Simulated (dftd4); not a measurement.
HF₂O (SMILES F[OH+]F), charge +1, singlet, geometry from GFN2-xTB; D4 for pbe0 run with dftd4 4.2.0.

The dftd4 input:
```
$ dftd4 mol.xyz --func pbe0 --charge 1 --json dftd4.json --noedisp --grad

# file mol.xyz
4

F     -0.02102198     1.09099780    -0.29497178
O      0.15918872     0.00284033     0.49466221
F     -0.05000597    -1.09574117    -0.27308818
H     -0.63425824     0.01996772     1.15524200
```

Question: Predict the main parts of the log of this dftd4 run.

Answer: 
```
                    ____  _____ _____     ____  _  _
      -------------|  _ \|  ___|_   _|---|  _ \| || |------------
     |             | | | | |_    | | ___ | | | | || |_           |
     |             | |_| |  _|   | ||___|| |_| |__   _|          |
     |             |____/|_|     |_|     |____/   |_|            |
     |             ===================================           |
     |            E. Caldeweyher, S. Ehlert & S. Grimme          |
     |          Mulliken Center for Theoretical Chemistry        |
     |                    University of Bonn                     |
      -----------------------------------------------------------

Rational (Becke-Johnson) damping: pbe0-D4-ATM
---------------------
  s6         1.0000
  s8         1.2007
  s9         1.0000
  a1         0.4009
  a2         5.0293
 alp        16.0000
--------------------

Dispersion energy:      -5.3041750451984E-04 Eh

Gradient norm:           1.2530736392706E-05 Eh/a0
--------------------------------------------------
     #    Z           dE/dx      dE/dy      dE/dz
--------------------------------------------------
     1    9 F     5.423E-07  8.377E-06 -1.587E-06
     2    8 O    -1.970E-06  4.959E-08  2.346E-06
     3    9 F     3.197E-07 -8.418E-06 -1.419E-06
     4    1 H     1.108E-06 -8.079E-09  6.608E-07
--------------------------------------------------

Virial:
--------------------------------------------------
      component           x          y          z
--------------------------------------------------
          x      -1.973E-06  4.873E-07  1.107E-07
          y       4.873E-07  3.470E-05 -2.963E-07
          z       1.107E-07 -2.963E-07  5.252E-06
--------------------------------------------------

[Info] Dispersion results written to 'dftd4.txt'
[Info] JSON dump of results written to 'dftd4.json'
```
